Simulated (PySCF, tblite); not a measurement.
Isomers of [C8H7N]+ (charge +1 and doublet state), one GFN2-xTB conformer each. Single-point energies are computed at B3LYP/pcH-1 (PySCF, gas phase, no added dispersion term), electronic only. GFN2-xTB treats the open shell by occupation alone, and not every SCF solution was tested for stability.

```tsv
SMILES	GFN2-xTB relative energy (kcal/mol)
N#CC[C+]1[CH][C@@H]2[C@@H]3[C@H]1[C@H]23	45.4
C#Cc1cccc([NH2+])c1	0.0
[CH+]=[C][C@@H]1CC=C(C#N)C1	51.1
```

Conformers: `[N:1]#[C:2][CH2:3][C+:4]1[CH:5][C@@H:6]2[C@@H:7]3[C@H:8]1[C@H:9]23` (charge +1 and doublet state) with C2–C3–C4–C5 -123°; `[CH:1]#[C:2][c:3]1[cH:4][cH:5][cH:6][c:7]([NH2+:8])[cH:9]1` (charge +1 and doublet state) with C6–C7–N8–H 0° and 180°; `[CH+:1]=[C:2][C@@H:3]1[CH2:4][CH:5]=[C:6]([C:7]#[N:8])[CH2:9]1` (charge +1 and doublet state) with C2–C3–C4–C5 -143°, C3–C4–C5–C6 7°, C5–C6–C9–C3 -10°, C2–C3–C9–C6 143°.

Problem. What does B3LYP/pcH-1 give for the same structures?

Solution. 
```
                                  SMILES  B3LYP/pcH-1 E (Eh)  B3LYP/pcH-1 (kcal/mol)  GFN2-xTB (kcal/mol)  point group
                     C#Cc1cccc([NH2+])c1          -363.50308                     0.0                  0.0           Cs
N#CC[C+]1[CH][C@@H]2[C@@H]3[C@H]1[C@H]23          -363.39528                    67.6                 45.4           C1
             [CH+]=[C][C@@H]1CC=C(C#N)C1          -363.39273                    69.2                 51.1           C1
```

Both levels put the same isomer lowest; measured from each level's own lowest isomer, the values differ by up to 22.2 kcal/mol (N#CC[C+]1[CH][C@@H]2[C@@H]3[C@H]1[C@H]23: 45.4 against 67.6). As drawn, the lowest has an N–H bond, which the highest lacks. Neighbours under 5.0 kcal/mol apart (N#CC[C+]1[CH][C@@H]2[C@@H]3[C@H]1[C@H]23 and [CH+]=[C][C@@H]1CC=C(C#N)C1) can change places with a better method, another conformer or zero-point energy.

Problem. What happens when harmonic zero-point energies from GFN2-xTB frequencies are added?

Solution. 
```
                                  SMILES  ZPE (kcal/mol)  electronic (kcal/mol)  with ZPE (kcal/mol)
                     C#Cc1cccc([NH2+])c1            75.7                    0.0                  0.0
N#CC[C+]1[CH][C@@H]2[C@@H]3[C@H]1[C@H]23            75.3                   67.6                 67.2
             [CH+]=[C][C@@H]1CC=C(C#N)C1            73.8                   69.2                 67.4
```

The zero-point energies span 1.9 kcal/mol. The order is unchanged.

Wall times with 16 atoms in the input: PySCF (3 runs), 76 s to 1.9 min each. They ran on one thread of Arm Neoverse V2. The hosts were shared with other jobs.
